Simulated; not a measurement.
Ba3+, configuration [Kr] 4d8 5s2 5p5 4f2 (not the ground configuration).

Method: scalar-relativistic Kohn-Sham, PBE, spin-polarised, spherical densities, finite nucleus; open shells are filled with parallel spins first (spin-orbit coupling, left out, can overturn this in heavy ions); Fermi nuclear charge, rms radius 4.8378 fm; computed with a radial shooting solver on a logarithmic mesh with Libxc functionals.

Energy parts (hartree):
part                       energy
total                  -8126.5732
kinetic                 8578.8054
electron-nucleus      -19600.1229
Hartree                 3090.9676
exchange-correlation    -196.2234

Orbitals (lengths in bohr, moments of r in powers of bohr; <r^-3> diverges for s and p1/2):
orbital	occ.	eigenvalue (hartree)	<r^-3>
1s up	1	-1370.662	-
1s down	1	-1370.660	-
2s up	1	-217.9174	-
2s down	1	-217.8845	-
2p up	3	-195.5798	7027
2p down	3	-195.5532	7028
3s up	1	-47.02630	-
3s down	1	-46.99370	-
3p up	3	-39.86569	1385
3p down	3	-39.83071	1385
3d up	5	-29.48239	190.6
3d down	5	-29.44102	190.7
4s up	1	-10.22550	-
4s down	1	-10.07809	-
4p up	3	-7.90108	293.4
4p down	3	-7.75359	293.5
4d up	5	-4.51903	32.93
4d down	3	-4.37380	32.88
5s up	1	-2.22570	-
5s down	1	-2.13985	-
5p up	3	-1.62662	46.43
5p down	2	-1.55480	44.34
4f up	2	-1.01521	3.454
4f down	0	-0.89661	3.298

The highest occupied level is 4f up at -27.625 eV. The electron density at the nucleus is 3.344e+05 e/bohr^3 (large components only). Summed over all electrons, <r^2> = 39.01 bohr^2, which gives a Langevin (diamagnetic) susceptibility term of -30.9 x 10^-6 cm^3/mol. The density falls to 0.001 e/bohr^3 at r = 3.54 bohr. Spin moment in Bohr magnetons: 5.

The run behind this took 0.31 s of wall time on one thread (processor not recorded).
